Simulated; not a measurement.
CH9N3Si can be A, `CN[SiH](N)N`, or B, `NC[SiH](N)N`.

Computed with an electronic-structure code on PBE0-D4/def2-TZVP structures; ΔE is electronic, products minus reactants. CCSD(T)/CBS is the MP2 limit (def2-TZVPP, def2-QZVPP) plus CCSD(T) − MP2 in def2-TZVPP, frozen cores. Functionals use def2-TZVPP. B3LYP here is the variant with VWN-RPA as its local correlation; programs differ in this. Each species was taken in one conformer, which may not be the lowest.

Task: Which isomer does CCSD(T)/CBS put lower? Give the gap. (An estimate is asked.)

Result: the program gave: A, by 19.6 kcal/mol.

Task: Give E(B) − E(A) in kcal/mol with MP2/def2-TZVPP, B2PLYP, CCSD(T)/def2-TZVPP, HF/def2-TZVPP, r2SCAN-D4, B3LYP, PBE0-D4. (Best estimate.)

Result: The calculation gave: MP2/def2-TZVPP 20.4, B2PLYP 20.2, CCSD(T)/def2-TZVPP 19.7, HF/def2-TZVPP 22.1, r2SCAN-D4 19.2, B3LYP 19.9, PBE0-D4 18.6. None reverses the order clearly.

Largest T1 diagnostic: 0.010.

From PBE to PBE0 (25 % exact exchange), in def2-TZVPP and without D4, E(B) − E(A) moves by +1.0 kcal/mol. In def2-TZVPP, CCSD(T) changes the Hartree–Fock value by −2.3 kcal/mol (the triples alone add −0.3 kcal/mol) and MP2 changes it by −1.7 kcal/mol.

Wall-clock times of runs on species here (14 atoms): PBE0-D4/def2-TZVPP single point (2 runs), 3.5 s each; MP2/def2-QZVPP single point (2 runs), 32 s each; PBE0-D4/def2-TZVP relaxation (2 runs), 34 to 44 s each; CCSD(T)/def2-TZVPP single point (2 runs), 4.8 to 4.9 min each. They ran on 4 threads of Arm Neoverse V1. The hosts were shared, so the times are rough. The program was a development build.
